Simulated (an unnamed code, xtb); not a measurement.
One start relaxed at several levels (xtb for GFN2-xTB, else the unnamed code in def2-TZVP; the unnamed code runs restricted): CH8NSi2 (charge +1), drawn as [CH2+]N[SiH2][SiH3].

```xyz
12

N     -0.0522    -1.5693     0.2834
Si     0.8043    -0.3344    -0.6955
Si    -0.4115     1.5392    -0.8084
C     -0.1160    -1.0940     1.6315
H     -1.0293    -1.6211    -0.0838
H      1.0087    -0.8522    -2.0562
H      2.1124    -0.0390    -0.0912
H     -0.6191     2.0656     0.5487
H      0.2995     2.5365    -1.6219
H     -1.7133     1.2378    -1.4219
H      0.7893    -1.0074     2.2248
H     -1.0727    -0.8620     2.0907
```
Charge +1, spin multiplicity 1.

Bonds are judged by distance (1.2 times the sum of covalent radii, 1.32 for bridging hydrogen, 1.5 where pieces are held stiffly; atoms across a flat four-ring of two O, N, S or halogen bridges, and doubly bridged s-block atoms, are not joined).

```csv
level,first stationary point,lowering from it (kcal/mol),final structure,point group,C–N bonds (Å),N–Si bonds (Å),Si–Si bonds (Å),lowest mode (cm⁻¹),"rough cost (core-s, shared machine)"
GFN2-xTB,minimum,0.0,same bonds,C1,1.269,1.850,2.367,36,-
PBE-D3(BJ),minimum,0.0,same bonds,C1,___,___,___,72,400
```

Q: Estimate the withheld PBE-D3(BJ) entries.

A: 
- PBE-D3(BJ), C–N bonds (Å): 1.284
- PBE-D3(BJ), N–Si bonds (Å): 1.875
- PBE-D3(BJ), Si–Si bonds (Å): 2.360

GFN2-xTB: Another start of this set ends 40.0 kcal/mol lower at this level (C[SiH2][NH+]=[SiH2]; C1).
PBE-D3(BJ): Another start of this set ends 21.0 kcal/mol lower at this level (C[SiH2][SiH]=[NH2+]; C1).
